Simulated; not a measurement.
Reactions of C3H5Al (`C#[C][AlH][CH3]`).

Isolated molecules relaxed with PBE0-D4/def2-TZVP; ΔE leaves out vibrations. CCSD(T)/CBS adds triple-zeta CCSD(T) − MP2 to the extrapolated MP2 energy (def2 sets, frozen cores). Small cases extrapolate CCSD(T) itself. DFT in def2-TZVPP. No spin–orbit coupling; open shells (•) take unrestricted orbitals. Spin–orbit coupling would lower the free atoms: a little for Cl. def2 core potentials past Kr. Bonds to I, Te, Zr are less sure, by a few kJ/mol each and by 10 to 20 or more in all where they break to atoms, as the def2 sets lack core-valence functions. One conformer a species, not always the lowest.

```
                                                                                 reaction  ωB97M-V (kcal/mol)  PBE0-D4 (kcal/mol)  MP2/CBS(def2) (kcal/mol)  r2SCAN-D4 (kcal/mol)
                                       `C#[C][AlH][CH3]` + H₂S → `[CH3][AlH][SH]` + `C#C`               -13.7               -14.5                     -14.2                 -14.0
                                     `C#[C][AlH][CH3]` + `OCS` → `C#CSCO` + `[CH3][AlH2]`                20.9                18.2                      20.9                  18.9
`C#[C][AlH][CH3]` + `[CH3][Zr]([OH])([I])[I]` → `C[O][Zr]([CH3])([I])[I]` + `C#[C][AlH2]`                20.9                20.2                      21.6                  20.8
                                 `C#[C][AlH][CH3]` + `[SiH3]`• → `C#[C][Al][CH3]`• + SiH₄                -6.5                -8.2                      -7.9                  -7.6
                                       `C#[C][AlH][CH3]` + H₂O → `[CH3][AlH][OH]` + `C#C`               -18.9               -17.3                     -18.1                 -18.6
                                          `C#[C][AlH][CH3]` + H• → `C#[C][Al][CH3]`• + H₂               -17.9               -20.7                     -18.3                 -23.1
                                   `C#[C][AlH][CH3]` + `[CH3]`• → `C#[C][Al][CH3]`• + CH₄               -22.0               -25.8                     -25.2                 -23.4
                                        `C#[C][AlH][CH3]` + Cl• → `C#[C][Al][CH3]`• + HCl               -16.5               -21.1                     -21.2                 -21.6
                  `C#[C][AlH][CH3]` + `[SiH3][Te]CCl` → `[CH3][AlH][Te][SiH3]` + `C#CCCl`               -20.3               -23.2                     -20.3                 -21.4
                                         `C#[C][AlH][CH3]` + HI → `[CH3][AlH][I]` + `C#C`               -22.9               -23.8                     -25.5                 -22.9
```

(1) Give the CCSD(T)/CBS values in the same order. (Estimate.)

Largest T1 diagnostic: 0.015, for `[SiH3]`•.

Extrapolated directly: `C#[C][AlH][CH3]` + H₂S → `[CH3][AlH][SH]` + `C#C`; `C#[C][AlH][CH3]` + `[SiH3]`• → `C#[C][Al][CH3]`• + SiH₄; `C#[C][AlH][CH3]` + H• → `C#[C][Al][CH3]`• + H₂; `C#[C][AlH][CH3]` + `[CH3]`• → `C#[C][Al][CH3]`• + CH₄; `C#[C][AlH][CH3]` + Cl• → `C#[C][Al][CH3]`• + HCl.

Answers

(1) Computed: -14.0, 21.9, 20.5, -7.3, -18.0, -20.2, -23.1, -18.0, -19.4, -23.8 kcal/mol.

Wall times of runs on species here (2 to 12 atoms): PBE0-D4/def2-TZVPP single point (24 runs), 0.05 to 13 s each on 2 to 4 threads, plus one NVIDIA H100 GPU for 2 of the runs; r2SCAN-D4/def2-TZVPP single point (24 runs), 0.2 to 16 s each on 2 to 4 threads, plus one NVIDIA H100 GPU for 2 of the runs; B97M-V/def2-TZVPP single point (23 runs), 0.15 to 16 s each on 2 to 4 threads, plus one NVIDIA H100 GPU for 2 of the runs; CCSD(T)/def2-TZVPP single point (24 runs), 0.1 s to 4.3 min each on 2 to 4 threads, plus one NVIDIA H100 GPU for 4 of the runs; PBE0-D4/def2-TZVP relaxation (24 runs), 0.15 s to 4.6 min each on 2 to 4 threads, plus one NVIDIA H100 GPU for 2 of the runs; PBE0-D4/def2-TZVP vibrational analysis (22 runs), 0.15 s to 3.5 min each on 2 to 4 threads, plus one NVIDIA H100 GPU for one of the runs. They ran on various AMD EPYC, Arm Neoverse and Intel Xeon processors (where recorded). Some hosts and some GPUs were shared, and the program was a development build.
